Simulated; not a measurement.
Spin states of GeBr2, started from a rough parent molecule geometry. Each multiplicity (1, 3) was relaxed separately from this start (or a copy with other small noise):

```xyz
3

Ge    -0.0038     0.0027     1.0000
Br     1.0213    -1.5276    -0.4796
Br    -1.0175     1.5249    -0.5204
```

Charge 0. Energies are electronic, without zero-point terms. Runs at multiplicity 5 are not shown (unconverged, doubtful or too high), so this orders the listed states alone. The multiplicity alone is fixed; the spatial state is the one that the search reached.

**Question.** Give the order of the spin states from PBE0/def2-TZVP (unrestricted).

**Answer.** Singlet < triplet. The singlet lies lowest; the triplet follows 52.8 kcal/mol above it.

```csv
state,ΔE (kcal/mol),<S²>,point group,bonding,Hessian
singlet,0.0,0.00,C2v,"same bonds, bent, 101°",minimum
triplet,52.8,2.01,C2v,"same bonds, bent, 120°",minimum
```

- singlet: distances Ge1–Br2 2.342 Å, Ge1–Br3 2.342 Å; angles at Ge1 101°.
- triplet: distances Ge1–Br2 2.311 Å, Ge1–Br3 2.311 Å; angles at Ge1 120°.
